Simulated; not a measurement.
Gas-phase electronic energies from the program, PBE0-D4/def2-TZVP geometries. CBS: MP2 limit from def2 TZ/QZ plus the TZ coupled-cluster correction, frozen cores. This one scheme is used for every species. Each species was taken in one conformer, which may not be the lowest.

`BCC#C` + `C[SiH2]SS` → `C#CSS[SiH2]C` + `BC`  (substitution at a C–C bond)

`BCC#C`:

Cartesian coordinates in Å:
```
B -1.412 0.549 0.081
C -0.200 -0.163 -0.601
C 1.020 -0.310 0.165
C 2.023 -0.423 0.815
H -2.419 0.665 -0.556
H -1.360 0.974 1.195
H -0.004 0.376 -1.541
H -0.559 -1.143 -0.949
H 2.912 -0.524 1.391
```

`C[SiH2]SS`:

Cartesian coordinates in Å:
```
C -0.812 -0.976 -0.740
Si 0.701 0.093 -0.563
S 0.248 2.002 0.319
S -0.482 1.327 2.128
H -1.548 -0.499 -1.390
H -0.541 -1.943 -1.172
H -1.268 -1.151 0.236
H 1.732 -0.579 0.271
H 1.284 0.443 -1.888
H 0.684 1.284 2.799
```

`C#CSS[SiH2]C`:

Cartesian coordinates in Å:
```
C 2.245 1.666 -2.370
C 1.341 0.869 -2.412
S 0.054 -0.192 -2.553
S 0.235 -1.391 -0.872
Si -0.884 -0.133 0.475
C -0.885 -0.976 2.139
H 3.047 2.364 -2.330
H -2.260 0.027 -0.061
H -0.224 1.195 0.530
H -1.448 -0.374 2.857
H -1.353 -1.961 2.081
H 0.132 -1.095 2.517
```

`BC`:

Z-matrix (Å, degrees):
```
C
B 1 1.548
H 1 1.091 2 115.2
H 1 1.105 2 103.3 3 -114.8
H 1 1.091 2 115.2 3 130.4
H 2 1.199 1 120.9 3 -157.0
H 2 1.199 1 120.9 3 26.7
```

```tsv
species	CCSD(T)/CBS(def2) energy (Eh)
`BCC#C`	-141.86772
`C[SiH2]SS`	-1126.32699
`C#CSS[SiH2]C`	-1202.35822
`BC`	-65.83255
```

**Question.** Work out ΔE.

**Answer.** ΔE = (-1202.35822) + (-65.83255) − (-141.86772) − (-1126.32699) = 0.00394 Eh = +2.5 kcal/mol.

Largest T1 diagnostic among the species: 0.013.

The D4 term adds −0.7 kcal/mol with B3LYP and −0.4 kcal/mol with PBE0; it sums over pairs of atoms, weighted by their polarisabilities, and B3LYP, whose exchange is more repulsive, gets the larger term. In def2-TZVPP, CCSD(T) changes the Hartree–Fock value by −3.7 kcal/mol (the triples alone add −1.2 kcal/mol) and MP2 changes it by −5.2 kcal/mol.

B3LYP here is the variant with VWN-RPA as its local correlation; programs differ in this.

Wall times of runs on species here (7 to 12 atoms): PBE0-D4/def2-TZVPP single point (4 runs), 1.3 to 6 s each on 2 threads, plus one NVIDIA H100 GPU for one of the runs; CCSD(T)/def2-TZVPP single point (4 runs), 7 s to 7.9 min each on 2 threads, plus one NVIDIA H100 GPU for one of the runs; PBE0-D4/def2-TZVP relaxation (4 runs), 12 to 41 s each on 2 threads, plus one NVIDIA H100 GPU for one of the runs; PBE0-D4/def2-TZVP vibrational analysis (3 runs), 38 s to 3.6 min each on 2 threads. They ran on various AMD EPYC, Arm Neoverse and Intel Xeon processors (where recorded). Some hosts and some GPUs were shared with other jobs. The program was a development build.
